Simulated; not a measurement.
A structure relaxed at PBE0-D4/def2-TZVP, charge 0, singlet:

```csv
atom,x (Å),y (Å),z (Å)
Be1,0.3675,0.3486,-0.1069
C2,1.9051,0.7342,0.4453
H3,2.5835,-0.1250,0.4084
H4,1.8945,1.0890,1.4816
H5,2.3654,1.5263,-0.1558
C6,-1.1680,-0.0461,-0.6512
C7,-1.8878,-1.0498,-0.1390
H8,-1.6555,0.5046,-1.4589
H9,-1.5193,-1.6778,0.6697
H10,-2.8855,-1.3041,-0.4932
```

**Question.** Give its formula, name or SMILES.

**Answer.** BeMe(vinyl) (C3H6Be).

**Question.** Summarise the bond lengths by kind (pairs closer than 1.2 times the sum of covalent radii, bridged metal pairs left out).

**Answer.** 2 × Be–C 1.68 Å; 1 × C–C 1.34 Å; 6 × C–H 1.09 to 1.10 Å.

Cost: the PBE0-D4/def2-TZVP relaxation behind this (10 atoms in its input) took 29 s on 4 threads of Intel Xeon at 2.5 GHz. The host was shared, so the time is rough. The program was a development build.
